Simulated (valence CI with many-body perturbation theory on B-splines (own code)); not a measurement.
Values are calculated unless marked as measured or tabulated.
**Level structure of Lv CIII**

Level of theory: relativistic CI+MBPT: four valence electrons over a frozen Dirac-Fock core [Ne], radial functions for each j: 11 s, 11 p, 10 d, 8 f, 5 g, 2 h, with the one-electron correlation potential Σ1 (screened to all orders), the two-electron term Σ2, the three-electron term Σ3, Breit, model QED; selected single and double excitations, second order for the rest, scaled by the run's own slope (own B-spline code, finite nucleus).

The last digits are not significant, and no measured levels were compared; by estimate large intervals hold to a few tenths of a per cent, small ones and those within an open d or f shell to about a per cent. Among the levels kept, up to 1100 cm⁻¹ of a level comes from second order outside the variational space, and about a tenth of that is noise between levels of different J, which matters for small intervals. The start configuration was taken from a lighter ion of the sequence.

Levels 1 to 45 of 197, with energies above the lowest level, (3s^2 3p1/2^2) J=0. "Leading %" is the weight of the configuration and term that name the level; weights of strongly mixed levels are sums over their largest components and can fall short. In the jj column 3d3/2^4 stands for four electrons in 3d with j = 3/2.

| No. | Configuration | Term | J | E (× 10³ cm⁻¹) | Leading % | Leading jj | Second component | g |
| --- | --- | --- | --- | --- | --- | --- | --- | --- |
| 1 | 3s2.3p2 | 3P | 0 | 0.00 | 67 | 3s^2 3p1/2^2 (100 %) | 33 % 3s2.3p2 1S |  |
| 2 | 3s2.3p2 | 3P | 1 | 29604 | 100 | 3s^2 3p1/2 3p3/2 (100 %) |  | 1.469 |
| 3 | 3s2.3p2 | 1D | 2 | 29706 | 66 | 3s^2 3p1/2 3p3/2 (100 %) | 34 % 3s2.3p2 3P | 1.126 |
| 4 | 3s.3p3 | 3P° | 2 | 32285 | 49 | 3s 3p1/2^2 3p3/2 (98 %) | 23 % 3s.3p3 5S° | 1.454 |
| 5 | 3s.3p3 | 1P° | 1 | 32609 | 25 | 3s 3p1/2^2 3p3/2 (76 %) | 22 % 3s.3p3 3D° | 1.046 |
| 6 | 3s2.3p.3d | 3F° | 2 | 32743 | 74 | 3s^2 3p1/2 3d3/2 (98 %) | 19 % 3s2.3p.3d 1D° | 0.734 |
| 7 | 3s2.3p.3d | 3D° | 1 | 33528 | 38 | 3s^2 3p1/2 3d3/2 (76 %) | 25 % 3s2.3p.3d 1P° | 0.881 |
| 8 | 3s.3p2.3d | 3D | 1 | 35510 | 49 | 3s 3p1/2^2 3d3/2 (100 %) | 32 % 3s.3p2.3d 5F | 0.459 |
| 9 | 3s.3p2.3d | 3D | 2 | 35630 | 30 | 3s 3p1/2^2 3d3/2 (100 %) | 16 % 3s.3p2.3d 3F | 1.067 |
| 10 | 3s2.3p.3d | 3P° | 2 | 38201 | 48 | 3s^2 3p1/2 3d5/2 (100 %) | 35 % 3s2.3p.3d 3D° | 1.259 |
| 11 | 3s2.3p.3d | 3F° | 3 | 38245 | 46 | 3s^2 3p1/2 3d5/2 (100 %) | 32 % 3s2.3p.3d 1F° | 1.073 |
| 12 | 3s.3p2.3d | 3D | 3 | 40893 | 40 | 3s 3p1/2^2 3d5/2 (100 %) | 16 % 3s.3p2.3d 5D | 1.300 |
| 13 | 3s.3p2.3d | 3D | 2 | 41125 | 27 | 3s 3p1/2^2 3d5/2 (100 %) | 23 % 3s.3p2.3d 3F | 1.028 |
| 14 | 3s2.3p2 | 3P | 2 | 59484 | 66 | 3s^2 3p3/2^2 (99 %) | 33 % 3s2.3p2 1D | 1.295 |
| 15 | 3s2.3p2 | 1S | 0 | 59776 | 66 | 3s^2 3p3/2^2 (99 %) | 33 % 3s2.3p2 3P |  |
| 16 | 3s.3p3 | 3D° | 2 | 61720 | 50 | 3s 3p1/2 3p3/2^2 (95 %) | 44 % 3s.3p3 5S° | 1.494 |
| 17 | 3s.3p3 | 3D° | 3 | 62001 | 96 | 3s 3p1/2 3p3/2^2 (96 %) |  | 1.283 |
| 18 | 3s.3p3 | 3P° | 0 | 62122 | 82 | 3s 3p1/2 3p3/2^2 (82 %) | 18 % 3s2.3p.3d 3P° |  |
| 19 | 3s.3p3 | 1D° | 2 | 62315 | 52 | 3s 3p1/2 3p3/2^2 (67 %) | 16 % 3s2.3p.3d 3D° | 1.091 |
| 20 | 3s.3p3 | 3P° | 1 | 62359 | 25 | 3s 3p1/2 3p3/2^2 (74 %) | 21 % 3s.3p3 3S° | 1.229 |
| 21 | 3s.3p3 | 3P° | 1 | 62554 | 35 | 3s 3p1/2 3p3/2^2 (99 %) | 26 % 3s.3p3 3S° | 1.293 |
| 22 | 3s2.3p.3d | 3F° | 3 | 62945 | 50 | 3s^2 3p3/2 3d3/2 (96 %) | 38 % 3s2.3p.3d 1F° | 1.041 |
| 23 | 3s2.3p.3d | 3P° | 1 | 63107 | 40 | 3s^2 3p3/2 3d3/2 (74 %) | 30 % 3s2.3p.3d 3D° | 1.099 |
| 24 | 3s2.3p.3d | 3D° | 2 | 63109 | 34 | 3s^2 3p3/2 3d3/2 (62 %) | 25 % 3s.3p3 1D° | 1.029 |
| 25 | 3s2.3p.3d | 3P° | 0 | 63116 | 81 | 3s^2 3p3/2 3d3/2 (81 %) | 18 % 3s.3p3 3P° |  |
| 26 | 3s.3p2.3d | 5F | 2 | 64696 | 35 | 3s 3p1/2 3p3/2 3d3/2 (86 %) | 16 % 3s.3p2.3d 3F | 1.072 |
| 27 | 3s.3p2.3d | 5D | 0 | 64774 | 76 | 3s 3p1/2 3p3/2 3d3/2 (96 %) | 14 % 3s.3p2.3d 3P |  |
| 28 | 3s.3p2.3d | 5D | 1 | 64801 | 47 | 3s 3p1/2 3p3/2 3d3/2 (100 %) | 24 % 3s.3p2.3d 5F | 1.057 |
| 29 | 3s.3p2.3d | 5F | 3 | 64881 | 38 | 3s 3p1/2 3p3/2 3d3/2 (100 %) | 36 % 3s.3p2.3d 3F | 1.079 |
| 30 | 3p4 | 3P | 2 | 65104 | 36 | 3p1/2^2 3p3/2^2 (54 %) | 18 % 3p4 1D | 1.230 |
| 31 | 3s.3p2.3d | 3G | 4 | 65130 | 34 | 3s 3p1/2 3p3/2 3d3/2 (100 %) | 24 % 3s.3p2.3d 1G | 1.099 |
| 32 | 3s.3p2.3d | 3F | 2 | 65327 | 52 | 3s 3p1/2 3p3/2 3d3/2 (86 %) | 9 % 3s.3p2.3d 3P | 0.890 |
| 33 | 3p4 | 1S | 0 | 65336 | 41 | 3p1/2^2 3p3/2^2 (62 %) | 21 % 3p4 3P |  |
| 34 | 3s.3p2.3d | 1F | 3 | 65463 | 29 | 3s 3p1/2 3p3/2 3d3/2 (100 %) | 29 % 3s.3p2.3d 3G | 1.002 |
| 35 | 3s.3p2.3d | 3D | 1 | 65555 | 36 | 3s 3p1/2 3p3/2 3d3/2 (100 %) | 15 % 3s.3p2.3d 5F | 0.861 |
| 36 | 3s.3p2.3d | 3D | 3 | 65582 | 27 | 3s 3p1/2 3p3/2 3d3/2 (100 %) | 17 % 3s.3p2.3d 3G | 1.124 |
| 37 | 3s.3p2.3d | 3P | 1 | 65603 | 28 | 3s 3p1/2 3p3/2 3d3/2 (100 %) | 28 % 3s.3p2.3d 5P | 1.474 |
| 38 | 3s.3p2.3d | 3D | 2 | 65671 | 19 | 3s 3p1/2 3p3/2 3d3/2 (84 %) | 12 % 3s.3p2.3d 5P | 1.233 |
| 39 | 3s.3p2.3d | 3F | 2 | 65994 | 19 | 3s 3p1/2 3p3/2 3d3/2 (58 %) | 18 % 3s2.3d2 3F | 0.985 |
| 40 | 3s.3p2.3d | 3D | 1 | 66051 | 33 | 3s 3p1/2 3p3/2 3d3/2 (100 %) | 29 % 3s.3p2.3d 1P | 0.997 |
| 41 | 3s.3p2.3d | 3P | 0 | 66113 | 31 | 3s 3p1/2 3p3/2 3d3/2 (37 %) | 20 % 3s2.3d2 3P |  |
| 42 | 3s2.3d2 | 3F | 2 | 66616 | 40 | 3s^2 3d3/2^2 (57 %) | 15 % 3s2.3d2 1D | 0.850 |
| 43 | 3s2.3d2 | 3P | 0 | 66995 | 39 | 3s^2 3d3/2^2 (63 %) | 26 % 3s.3p2.3d 3P |  |
| 44 | 3s2.3p.3d | 3F° | 4 | 67760 | 99 | 3s^2 3p3/2 3d5/2 (99 %) |  | 1.215 |
| 45 | 3s2.3p.3d | 1D° | 2 | 67919 | 25 | 3s^2 3p3/2 3d5/2 (51 %) | 20 % 3s2.3p.3d 3P° | 0.978 |

The ionisation energy to 3s2.3p 2P°_1/2 of the next ion comes out as 21402 eV. All 197 levels together are meant to be complete up to 101550 × 10³ cm⁻¹.

The run behind this needed 2.2 min of wall time on one thread of Arm Neoverse V1. The host was shared, so the time is rough.
